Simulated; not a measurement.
Total energies of `Sc1cc2sc(-c3cc4sc(-c5cc6sc(S)cc6s5)cc4s3)cc2s1` from the program at PBE0-D4/def2-TZVP, gas phase (1 Eh = 27.2114 eV = 2625.5 kJ/mol). The reference geometry is relaxed at PBE-D4/def2-SVP.

```xyz
34

S    -6.8074    7.5145   -0.3507
C    -5.5537    6.2772   -0.3093
C    -5.1555    5.5440    0.8029
C    -4.2092    4.5456    0.4512
S    -3.3087    3.3418    1.3313
C    -2.4911    2.8109   -0.1452
C    -1.5359    1.7331   -0.0844
C    -1.1794    0.9491    1.0149
C    -0.2018   -0.0158    0.6760
S     0.6447   -1.2674    1.5413
C     1.5343   -1.7342    0.0839
C     2.4897   -2.8120    0.1448
C     2.8978   -3.5471    1.2585
C     3.8724   -4.5187    0.9188
S     4.7763   -5.7213    1.7963
C     5.5552   -6.2758    0.3103
S     6.8103   -7.5115    0.3522
C     5.1580   -5.5418   -0.8018
C     4.2100   -4.5448   -0.4507
S     3.3097   -3.3409   -1.3309
C     1.1778   -0.9503   -1.0155
C     0.2001    0.0144   -0.6766
S    -0.6463    1.2662   -1.5419
C    -2.9000    3.5455   -1.2589
C    -3.8736    4.5180   -0.9188
S    -4.7777    5.7206   -1.7961
H    -6.0127    8.5606   -0.7313
H    -5.5309    5.7423    1.8144
H    -1.6233    1.0804    2.0104
H     2.5076   -3.3668    2.2688
H     6.0165   -8.5597    0.7292
H     5.5356   -5.7390   -1.8127
H     1.6219   -1.0812   -2.0110
H    -2.5107    3.3644   -2.2694
```

```json
{"state": "charge 0 singlet", "geometry": "reference", "energy (Eh)": "-3874.75880"}
{"state": "charge 1 doublet", "geometry": "reference", "energy (Eh)": "-3874.52119"}
{"state": "charge -1 doublet", "geometry": "reference", "energy (Eh)": "-3874.81364"}
{"state": "free S atom (triplet)", "geometry": "–", "energy (Eh)": "-397.97371"}
{"state": "free C atom (triplet)", "geometry": "–", "energy (Eh)": "-37.80537"}
{"state": "free H atom (doublet)", "geometry": "–", "energy (Eh)": "-0.50104"}
```

Single mean-field runs in def2-TZVP are fitted with def2-universal-jkfit.

Question: Work out the vertical ionisation energy to the doublet.

Answer: E(charge 1 doublet) − E(charge 0 singlet) = -3874.52119 − (-3874.75880) = 0.23761 Eh = 6.47 eV. For comparison, −ε of the highest occupied level is 5.46 eV at this level, 1.01 eV less.

Question: Work out the vertical electron affinity, to the doublet.

Answer: E(charge 0 singlet) − E(charge -1 doublet) = -3874.75880 − (-3874.81364) = 0.05484 Eh = 1.49 eV. The basis lacks diffuse functions, which makes affinities too small.

Question: Give the fundamental gap IE − EA, the Mulliken electronegativity (IE + EA)/2 and the hardness (IE − EA)/2.

Answer: From the values in Eh: IE − EA = 0.23761 − 0.05484 = 0.18277 Eh = 4.97 eV; (IE + EA)/2 = 3.98 eV; (IE − EA)/2 = 2.49 eV. The HOMO–LUMO gap of the same run is 3.03 eV, 1.94 eV smaller than the fundamental gap.

Question: What is the binding energy per atom against free atoms?

Answer: Atoms: 8 × (-397.97371) + 18 × (-37.80537) + 8 × (-0.50104) = -3868.29466 Eh. Binding: -3868.29466 − (-3874.75880) = 6.46414 Eh = 175.90 eV, or 5.17 eV for each of 34 atoms (no zero-point energy, no counterpoise term).

Cost: 3 timed runs behind this (PBE0-D4/def2-TZVP single point; inputs of 34 atoms) took 18 to 25 s of wall time each, on one NVIDIA H100 GPU, with 2 threads of AMD EPYC 7R13. Launch command: `dft run in.yaml --threads 2 --pin off --events-out ev --progress --plain --max-ram 32768MiB --backend cuda --devices 0, --max-vram 18GiB`. The hosts and some GPUs were shared with other jobs. The program was a development build.
